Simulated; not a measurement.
## Ring closure by c–h transfer

Start structure (C2H7BO2, singlet), relaxed at PBE0-D4/def2-TZVP:

```
12
angstrom
B 0.3711 -0.1629 -0.7761
O 1.0588 -0.4963 -1.9059
O 0.8777 -0.6277 0.4068
C 0.2571 -0.3493 1.6400
H 0.2228 0.7264 1.8385
C -0.9266 0.7116 -0.8878
H 1.8324 -1.0304 -1.7015
H 0.8422 -0.8297 2.4249
H -0.7634 -0.7432 1.6743
H -1.1505 0.9671 -1.9235
H -1.7943 0.1916 -0.4689
H -0.8272 1.6429 -0.3207
```

The step: C₂H₇BO₂ ([CH3][O][B]([CH3])[OH]) → C₂H₅BO ([CH3][B]1[CH2][O]1) + H₂O (still joined by a long B–O bond); bonds formed: B1–C4, O2–H5; bonds broken: C4–H5; bonds weakened to dative contacts: B1–O2. Computed with an electronic-structure code (basis: def2-TZVPP and def2-QZVPP); correlated methods freeze the cores. Extrapolation: Hartree–Fock as exp(−7.88 √X), correlation as X^−2.97. Energies below are by CCSD(T) at an estimated basis limit (MP2 extrapolated from triple and quadruple zeta, plus CCSD(T) − MP2 in triple zeta).

Question: What are the electronic barrier and the energy of the step, from the start structure to the end structure? (Judge from chemistry; the value comes from the calculation.)

Answer: Computed: Barrier 357.8 kJ/mol; step energy 276.2 kJ/mol (uphill); reverse barrier, their difference, 81.6 kJ/mol. Barrier and step energy count from the start structure, the reverse barrier from the end structure.

The saddle point: One imaginary mode of 1403i cm⁻¹.
```tsv
pair	start (Å)	saddle (Å)	end (Å)
B1–C4	2.43	1.65	1.53
O2–H5	4.03	1.19	0.96
B1–O2	1.36	1.60	1.79
C4–H5	1.09	1.54	2.79
```

Zero-point energy (harmonic, PBE0-D4): ZPE is 259.9 kJ/mol at the start and 244.8 kJ/mol at the saddle, so the barrier goes from 357.8 to 342.7 kJ/mol.

T1 diagnostic: at most 0.012.

Labels in which every atom is bracketed show which atoms are joined, not bond orders.

For scale, one of the runs: CCSD(T)/def2-TZVPP, 253 basis functions, launched by `dft run in.yaml --threads 4 --pin off --events-out ev --progress --plain --max-ram 9574MiB`. Hardware: 4 CPU threads of an Arm Neoverse V2, shared host. Wall time 2.5 min; peak host memory 6 GiB.
